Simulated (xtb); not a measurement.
xtb input (GFN2-xTB):

```bash
xtb mol.xyz --gfn 2 --sp --chrg 0 --uhf 2
```
mol.xyz:
```
1

Pt     0.00000000     0.00000000     0.00000000
```

Output:

```
-----------------------------------------------------------
     |                   =====================                   |
     |                           x T B                           |
     |                   =====================                   |
     |                         S. Grimme                         |
     |          Mulliken Center for Theoretical Chemistry        |
     |                    University of Bonn                     |
      -----------------------------------------------------------

   xtb is free software: you can redistribute it and/or modify it under
   the terms of the GNU Lesser General Public License as published by
   the Free Software Foundation, either version 3 of the License, or
   (at your option) any later version.

   xtb is distributed in the hope that it will be useful,
   but WITHOUT ANY WARRANTY; without even the implied warranty of
   MERCHANTABILITY or FITNESS FOR A PARTICULAR PURPOSE.  See the
   GNU Lesser General Public License for more details.

   Cite this work as:
   * C. Bannwarth, E. Caldeweyher, S. Ehlert, A. Hansen, P. Pracht,
     J. Seibert, S. Spicher, S. Grimme, WIREs Comput. Mol. Sci., 2020, 11,
     e01493. DOI: 10.1002/wcms.1493

   for GFN2-xTB:
   * C. Bannwarth, S. Ehlert and S. Grimme., J. Chem. Theory Comput., 2019,
     15, 1652-1671. DOI: 10.1021/acs.jctc.8b01176
   for GFN1-xTB:
   * S. Grimme, C. Bannwarth, P. Shushkov, J. Chem. Theory Comput., 2017,
     13, 1989-2009. DOI: 10.1021/acs.jctc.7b00118
   for GFN0-xTB:
   * P. Pracht, E. Caldeweyher, S. Ehlert, S. Grimme, ChemRxiv, 2019, preprint.
     DOI: 10.26434/chemrxiv.8326202.v1
   for GFN-FF:
   * S. Spicher and S. Grimme, Angew. Chem. Int. Ed., 2020, 59, 15665-15673.
     DOI: 10.1002/anie.202004239

   for ALPB and GBSA implicit solvation:
   * S. Ehlert, M. Stahn, S. Spicher, S. Grimme, J. Chem. Theory Comput.,
     2021, 17, 4250-4261. DOI: 10.1021/acs.jctc.1c00471

   for ddCOSMO and CPCM-X implicit solvation:
   * M. Stahn, S. Ehlert, S. Grimme, J. Phys. Chem. A,
     2023, XX, XXXX-XXXX. DOI: 10.1021/acs.jpca.3c04382

   for DFT-D4:
   * E. Caldeweyher, C. Bannwarth and S. Grimme, J. Chem. Phys., 2017,
     147, 034112. DOI: 10.1063/1.4993215
   * E. Caldeweyher, S. Ehlert, A. Hansen, H. Neugebauer, S. Spicher,
     C. Bannwarth and S. Grimme, J. Chem. Phys., 2019, 150, 154122.
     DOI: 10.1063/1.5090222
   * E. Caldeweyher, J.-M. Mewes, S. Ehlert and S. Grimme, Phys. Chem. Chem. Phys.
     2020, 22, 8499-8512. DOI: 10.1039/D0CP00502A

   for sTDA-xTB:
   * S. Grimme and C. Bannwarth, J. Chem. Phys., 2016, 145, 054103.
     DOI: 10.1063/1.4959605

   in the mass-spec context:
   * V. Asgeirsson, C. Bauer and S. Grimme, Chem. Sci., 2017, 8, 4879.
[...]
  42     -4.3673074  0.000000E+00  0.145E-03    5.89       5.9  T
  43     -4.3673074  0.000000E+00  0.116E-03    5.89       5.9  T
  44     -4.3673074  0.000000E+00  0.926E-04    5.89       5.9  T
  45     -4.3673074  0.000000E+00  0.741E-04    5.89       5.9  T

   *** convergence criteria satisfied after 45 iterations ***

         #    Occupation            Energy/Eh            Energy/eV
      -------------------------------------------------------------
         1        1.8000           -0.3552700              -9.6674
         2        1.8000           -0.3552700              -9.6674
         3        1.8000           -0.3552700              -9.6674
         4        1.8000           -0.3552700              -9.6674
         5        1.8000           -0.3552700              -9.6674
         6        1.0000           -0.2827434              -7.6938 (HOMO)
         7                         -0.0663724              -1.8061 (LUMO)
         8                         -0.0663724              -1.8061
         9                         -0.0663724              -1.8061
      -------------------------------------------------------------
                  HL-Gap            0.2163709 Eh            5.8878 eV
             Fermi-level           -0.2642554 Eh           -7.1908 eV

 transition dipole moment (au) for excitation:           5           6
     X       Y       Z
   0.0000   0.0000   0.0000  total (au/Debye):    0.000   0.000
 dE (eV)             :    1.974
 oscillator strength :  0.00000E+00

 SCC (total)                   0 d,  0 h,  0 min,  0.002 sec
 SCC setup                      ...        0 min,  0.000 sec (  3.979%)
 Dispersion                     ...        0 min,  0.000 sec (  0.945%)
 classical contributions        ...        0 min,  0.000 sec (  0.252%)
 integral evaluation            ...        0 min,  0.000 sec ( 13.674%)
 iterations                     ...        0 min,  0.001 sec ( 62.136%)
 molecular gradient             ...        0 min,  0.000 sec (  3.139%)
 printout                       ...        0 min,  0.000 sec ( 15.555%)

         :::::::::::::::::::::::::::::::::::::::::::::::::::::
         ::                     SUMMARY                     ::
         :::::::::::::::::::::::::::::::::::::::::::::::::::::
         :: total energy              -4.367307390187 Eh    ::
         :: gradient norm              0.000000000000 Eh/a0 ::
Note: The following floating-point exceptions are signalling: IEEE_DENORMAL
normal termination of xtb
         :: HOMO-LUMO gap              5.887753005016 eV    ::
         ::.................................................::
         :: SCC energy                -4.367307390187 Eh    ::
         :: -> isotropic ES            0.004999999986 Eh    ::
         :: -> anisotropic ES          0.000000000000 Eh    ::
         :: -> anisotropic XC          0.000000000000 Eh    ::
         :: -> dispersion              0.000000000000 Eh    ::
         :: repulsion energy           0.000000000000 Eh    ::
         :: add. restraining           0.000000000000 Eh    ::
         :: total charge               0.000000000164 e     ::
         :::::::::::::::::::::::::::::::::::::::::::::::::::::

           -------------------------------------------------
          |                Property Printout                |
           -------------------------------------------------

    * Orbital Energies and Occupations

         #    Occupation            Energy/Eh            Energy/eV
      -------------------------------------------------------------
         1        1.8000           -0.3552700              -9.6674
         2        1.8000           -0.3552700              -9.6674
         3        1.8000           -0.3552700              -9.6674
         4        1.8000           -0.3552700              -9.6674
         5        1.8000           -0.3552700              -9.6674
         6        1.0000           -0.2827434              -7.6938 (HOMO)
         7                         -0.0663724              -1.8061 (LUMO)
         8                         -0.0663724              -1.8061
         9                         -0.0663724              -1.8061
      -------------------------------------------------------------
                  HL-Gap            0.2163709 Eh            5.8878 eV
             Fermi-level           -0.2642554 Eh           -7.1908 eV

     #   Z          covCN         q      C6AA      α(0)
     1  78 Pt       0.000     0.000   395.800    41.142

 Mol. C6AA /au·bohr⁶  :        395.799760
 Mol. C8AA /au·bohr⁸  :      41158.696584
 Mol. α(0) /au        :         41.142482

Wiberg/Mayer (AO) data.
largest (>0.10) Wiberg bond orders for each atom

 ---------------------------------------------------------------------------
     #   Z sym  total        # sym  WBO       # sym  WBO       # sym  WBO
 ---------------------------------------------------------------------------
     1  78 Pt   0.000
 ---------------------------------------------------------------------------

molecular dipole:
                 x           y           z       tot (Debye)
 q only:        0.000       0.000       0.000
   full:        0.000       0.000       0.000       0.000
molecular quadrupole (traceless):
                xx          xy          yy          xz          yz          zz
 q only:        0.000       0.000       0.000       0.000       0.000       0.000
  q+dip:        0.000       0.000       0.000       0.000       0.000       0.000
   full:        0.000       0.000       0.000       0.000       0.000       0.000

           -------------------------------------------------
          | TOTAL ENERGY               -4.367307390187 Eh   |
          | GRADIENT NORM               0.000000000000 Eh/α |
          | HOMO-LUMO GAP               5.887753005016 eV   |
           -------------------------------------------------

------------------------------------------------------------------------
------------------------------------------------------------------------
 total:
 SCF:
```
